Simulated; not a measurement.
Reactions of `BN([SiH3])[SiH2]C`.

Computed with an electronic-structure code on PBE0-D4/def2-TZVP structures; ΔE is electronic, products minus reactants. CCSD(T)/CBS adds triple-zeta CCSD(T) − MP2 to the extrapolated MP2 energy (def2 sets, frozen cores). This one scheme is used for every species, atoms too. Open shells (•) are unrestricted, without spin–orbit coupling. Spin–orbit coupling would lower the free atoms: a little for B, C, Si. def2 core potentials past Kr. Bonds to As, Sn are less sure, by a few kJ/mol each and by 10 to 20 or more in all where they break to atoms, as the def2 sets lack core-valence functions. Scalar relativity is left out up to krypton. Each species was taken in one conformer, which may not be the lowest.

(1) Order these by ΔE at CCSD(T)/CBS, lowest first. (Best estimate.)
A. `BN([SiH3])[SiH2]C` + `CCO[SiH2]Cl` → `C[SiH2]O[SiH2]Cl` + `BN([SiH3])CC`
B. `BN([SiH3])[SiH2]C` + `[NH2][Sn][OH]` → `C[O][Sn][NH2]` + `BN([SiH3])[SiH3]`
C. `BN([SiH3])[SiH2]C` + `COB(O)S` → `COB(S)O[SiH3]` + `BN[SiH2]C`
D. `BN([SiH3])[SiH2]C` + `C[AsH]C[SiH3]` → `[SiH3]C[AsH][SiH3]` + `BN(C)[SiH2]C`
E. `BN([SiH3])[SiH2]C` + `CBCC` → `BBCC` + `C[SiH2]N(C)[SiH3]`
F. `BN([SiH3])[SiH2]C` + `C=N` → `C=N[SiH2]C` + `BN[SiH3]`
G. `BN([SiH3])[SiH2]C` + H–F → `BN([SiH3])[SiH2]F` + CH₄
H. `BN([SiH3])[SiH2]C` → B• + C• + 10 H• + N• + 2 Si•

Largest T1 diagnostic: 0.017, for `C[O][Sn][NH2]`.

Answers

(1) G (-146.1 kJ/mol), A (-79.1 kJ/mol), C (-43.3 kJ/mol), F (+10.1 kJ/mol), D (+63.8 kJ/mol), B (+104.8 kJ/mol), E (+229.5 kJ/mol), H (+5218.8 kJ/mol).

Wall times of runs on species here (2 to 16 atoms): PBE0-D4/def2-TZVP relaxation (22 runs), 0.76 s to 3.2 min each on 2 to 4 threads, plus one NVIDIA H100 GPU for 4 of the runs; PBE0-D4/def2-TZVP vibrational analysis (18 runs), 1.2 s to 7.2 min each on 2 to 4 threads, plus one NVIDIA H100 GPU for 2 of the runs. They ran on various AMD EPYC, Arm Neoverse and Intel Xeon processors (where recorded). Some hosts and some GPUs were shared with other jobs. The program was a development build.
